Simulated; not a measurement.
Coupled-cluster diagnostics for the cluster Si₄C₄⁻.

Geometry of the doublet (r2SCAN-D4/def2-SVPD):

Cartesian coordinates in Å:
```
Si -0.776 -0.611 -0.438
Si 0.715 -5.606 0.551
Si 0.620 -2.230 0.413
Si -0.125 5.344 -0.199
C -0.345 1.060 -0.227
C -0.296 2.340 -0.228
C 0.426 -3.950 0.342
C -0.219 3.654 -0.214
```

Correlated methods freeze 24 core orbitals. In CCSD on the charge -1 doublet the largest single amplitude is 0.18, so its Hartree–Fock determinant may place the open shell otherwise than the density functionals do. Another isomer (doublet) lies 0.35 eV lower at PBE0-D4/def2-TZVPD; other spin states weren't run for this one.

Estimate the CCSD(T) correlation energy, the shares of MP2 and (T), T1 and the reference's ⟨S²⟩ for: charge -1, doublet, own geometry in def2-SVPD; and the rough time on 4 threads of Arm Neoverse V2 on a shared host.


```tsv
state	basis	correlation (eV)	MP2 share (%)	(T) share (%)	T1	⟨S²⟩ (pure)	wall time	remarks
charge -1, doublet, own geometry	def2-SVPD	-25.650	82.7	7.0	0.079	2.75 (0.75)	3.2 min	large T1 (0.079), spin-contaminated (⟨S²⟩ 2.75)
```
Customary marks for T1 are 0.02 (closed shells), 0.045 (open shells) and about 0.05 (3d metals). T1 exceeds 0.02 in 1 of 1 rows and 0.045 in 1; the higher it lies, the less the single-reference result can be trusted.
